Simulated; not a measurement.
Species: Tc3+. Configuration: [Ar] 3d10 4s2 4p5.5 4d4 5s0.5 (fractional occupations, a model configuration). All-electron calculation, scalar-relativistic Kohn-Sham, BLYP, spin-polarised, spherical densities, point nucleus; open shells are filled with parallel spins first (spin-orbit coupling, left out, can overturn this in heavy ions). Program: a radial shooting solver on a logarithmic mesh with Libxc functionals.

Unscreened Slater integrals over Kohn-Sham orbitals (eV). They are taken over the spin-up orbitals.

| integral | value |
|---|---|
| F0(5s,5s) | 9.6404 |
| F0(5s,4d) | 11.415 |
| G2(5s,4d) | 2.1521 |
| F0(5s,4p) | 11.897 |
| G1(5s,4p) | 0.98782 |
| F0(5s,4s) | 12.041 |
| G0(5s,4s) | 0.65548 |
| F0(4d,4d) | 16.641 |
| F2(4d,4d) | 8.4460 |
| F4(4d,4d) | 5.5594 |
| F0(4d,4p) | 18.539 |
| F2(4d,4p) | 9.2168 |
| G1(4d,4p) | 11.542 |
| G3(4d,4p) | 7.0788 |
| F0(4d,4s) | 19.137 |
| G2(4d,4s) | 8.4124 |
| F0(4p,4p) | 21.310 |
| F2(4p,4p) | 11.236 |
| F0(4p,4s) | 22.253 |
| G1(4p,4s) | 15.128 |
| F0(4s,4s) | 23.354 |

Derived for the open shells (J is the average intra-shell exchange parameter used in DFT+U). 4p: J = F2/5 = 2.247 eV. 4d: Racah B = F2/49 - 5 F4/441 = 0.1093 eV, C = 35 F4/441 = 0.4412 eV, C/B = 4.04, F4/F2 = 0.658, J = (F2 + F4)/14 = 1.000 eV.

The run behind this took 0.29 s on one thread (processor not recorded).
